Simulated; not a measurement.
Values are calculated unless marked as measured or tabulated.
Species: Hs XIV. Configuration: [Rn] 5f9.

Code: a radial shooting solver on a logarithmic mesh with Libxc functionals. Model: scalar-relativistic Kohn-Sham, TASK exchange with Perdew-Wang LDA correlation, spin-polarised, spherical densities, finite nucleus; open shells are filled with parallel spins first (spin-orbit coupling, left out, can overturn this in heavy ions); meta-GGA in the generalised Kohn-Sham scheme; Fermi nuclear charge, rms radius 5.97 fm (estimated from 0.836 A^(1/3) + 0.57 fm).

Energy parts (eV):
total: -1155839.04
kinetic: 1485227.19
electron-nucleus: -3016778.63
Hartree: 392605.75
exchange-correlation: -16893.35

Orbitals (lengths in bohr, moments of r in powers of bohr; r(90%) holds 90 % of the orbital's charge):
orbital,occ.,eigenvalue (eV),r(90%)
1s down,1,-174585.3,0.0199
1s up,1,-174585.3,0.0199
2s up,1,-35168.64,0.0696
2s down,1,-35168.57,0.0696
2p up,3,-27156.66,0.0717
2p down,3,-27156.58,0.0717
3s up,1,-9536.537,0.169
3s down,1,-9534.636,0.169
3p up,3,-7382.600,0.185
3p down,3,-7380.472,0.185
3d up,5,-5966.326,0.175
3d down,5,-5964.576,0.175
4s up,1,-2855.974,0.350
4s down,1,-2854.788,0.350
4p up,3,-2154.950,0.392
4p down,3,-2154.025,0.392
4d up,5,-1613.458,0.413
4d down,5,-1612.345,0.413
4f up,7,-1095.662,0.408
4f down,7,-1093.741,0.407
5s up,1,-900.1272,0.684
5s down,1,-895.5337,0.683
5p up,3,-666.9442,0.786
5p down,3,-661.0873,0.785
5d up,5,-469.0481,0.895
5d down,5,-462.5000,0.896
6s up,1,-331.7953,1.32
6s down,1,-327.2976,1.34
5f up,7,-281.9187,1.08
5f down,2,-275.1997,1.09
6p up,3,-257.3269,1.54
6p down,3,-254.2307,1.55

The highest occupied level is 6p down at -254.23 eV. For comparison, the ionisation energy in NIST's Atomic Spectra Database is 285 eV (theoretical). In exact Kohn-Sham theory the highest level is minus the ionisation energy, but local and semilocal functionals leave it too shallow, through self-interaction and a potential that decays too fast; potentials with the right tail come closer. Spin moment in Bohr magnetons: 5. The spin density at the nucleus is -61.2 e/bohr^3 (1s 0.5, 2s -15.0, 3s -123.9, 4s 121.8, 5s -288.5, 6s 243.9). The density falls to 0.001 e/bohr^3 at r = 2.30 bohr. The electron density at the nucleus is 2.841e+07 e/bohr^3 (large components only).

The calculation behind this took 0.33 s (wall time) on one thread (processor not recorded).
